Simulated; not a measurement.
`[CH3][GeH]([NH2])[SiH3]` + PH₃ → `[CH3][GeH]([SiH3])[PH2]` + NH₃  (ligand exchange at a Ge–N bond)

Program: an electronic-structure code. Geometries: PBE0-D4/def2-TZVP. ΔE: electronic, gas phase. CCSD(T)/CBS adds triple-zeta CCSD(T) − MP2 to the extrapolated MP2 energy (def2 sets, frozen cores). This one scheme is used for every species. For Ge outer-core shells are correlated without core-valence functions, which leaves a few kJ/mol of doubt a bond. Scalar relativity is left out up to krypton. Each species was taken in one conformer, which may not be the lowest.

| species | SCS-MP2/def2-QZVPP energy (Eh) |
| --- | --- |
| `[CH3][GeH]([NH2])[SiH3]` | -2463.03687 |
| PH₃ | -342.68833 |
| `[CH3][GeH]([SiH3])[PH2]` | -2749.25666 |
| NH₃ | -56.47914 |

(1) Work out ΔE.

Largest T1 diagnostic among the species: 0.013.

Answers

(1) ΔE = (-2749.25666) + (-56.47914) − (-2463.03687) − (-342.68833) = -0.01060 Eh = -6.7 kcal/mol. CCSD(T)/CBS gives -7.9 kcal/mol.

The D4 term adds −1.3 kcal/mol with B3LYP and −0.7 kcal/mol with PBE0; it sums over pairs of atoms, weighted by their polarisabilities, and B3LYP, whose exchange is more repulsive, gets the larger term. In def2-TZVPP, CCSD(T) changes the Hartree–Fock value by −2.7 kcal/mol (the triples alone add −0.5 kcal/mol) and MP2 changes it by −3.5 kcal/mol.

B3LYP here is the variant with VWN-RPA as its local correlation; programs differ in this.

Wall-clock times of runs on species here (4 to 13 atoms): PBE0-D4/def2-TZVPP single point (4 runs), 0.46 to 6.5 s each; CCSD(T)/def2-TZVPP single point (4 runs), 1 s to 5.5 min each. They ran on 2 to 4 threads of various AMD EPYC and Arm Neoverse processors (where recorded). Some hosts were shared, so the times are rough. The program was a development build.
